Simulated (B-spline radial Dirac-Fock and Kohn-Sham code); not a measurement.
How the binding energies of Db⁷⁸⁺ add up

System: the Db⁷⁸⁺ ion in the configuration [Ar] 3d9 (predicted ground configuration); nuclear rms radius 5.9599 fm (A = 268).

Input of the calculation (task.json; shells as n, l, electrons):

```json
{"items": [{
  "Z": 105,
  "q": 78,
  "cfg": [[1, 0, 2], [2, 0, 2], [2, 1, 6], [3, 0, 2], [3, 1, 6], [3, 2, 9]],
  "A": 268,
  "rrms": 5.9599,
  "do": ["binding"]
}]}
```

Run with: `python xray_run.py task.json out`

Method: ΔSCF Dirac-Fock with Breit, self-energy and vacuum polarisation, finite nucleus, configuration average. Computed with a radial B-spline solver. Correlation energy is missing from these numbers. Energies are counted from the vacuum level.

All terms are in eV, carry their sign (relaxation lowers the binding energy) and add up to the binding energy; ⟨r⟩ is the mean radius of the orbital in the initial state.

| subshell | −ε (Koopmans) | relaxation | Breit | self-energy | vacuum polarisation | binding energy | ⟨r⟩ (bohr) |
| --- | --- | --- | --- | --- | --- | --- | --- |
| K (1s) | 168016.0 | -63.95 | -765.11 | -601.51 | 186.35 | 166771.8 | 0.011 |
| L1 (2s) | 37954.1 | -21.32 | -104.15 | -109.94 | 33.76 | 37752.4 | 0.045 |
| L2 (2p1/2) | 36987.9 | -27.14 | -172.53 | -19.07 | 6.69 | 36775.8 | 0.036 |
| L3 (2p3/2) | 29354.6 | -19.42 | -80.77 | -10.82 | -0.76 | 29242.9 | 0.048 |
| M1 (3s) | 13965.8 | -3.34 | -24.89 | -27.24 | 8.52 | 13918.9 | 0.117 |
| M2 (3p1/2) | 13539.8 | -4.30 | -40.19 | -5.81 | 1.96 | 13491.5 | 0.109 |
| M3 (3p3/2) | 11606.4 | -2.74 | -18.32 | -3.61 | -0.20 | 11581.6 | 0.128 |
| M4,5 (3d) | 10785.1 | -3.79 | -14.20 | 0.39 | -0.21 | 10767.3 | 0.115 |

For the deepest level, K (1s), the Breit terms make up -0.459 % of the binding energy, QED -0.249 % and orbital relaxation -0.038 %.

Going to the tabulated ground configuration of the next ion removes an electron from M4,5 (3d), computed at 10767.3 eV. NIST lists 10610 ± 120 eV as the ionisation energy of this species (theoretical), -157.31 eV from the computed value. Where a p, d or f shell is open in either ion the computed value averages over both j values and all terms, while the table refers to the lowest levels; that difference holds spin-orbit splitting (largest in heavy or highly charged ions), term energies where several electrons share open shells, and correlation, and it can reach 10 % or more.
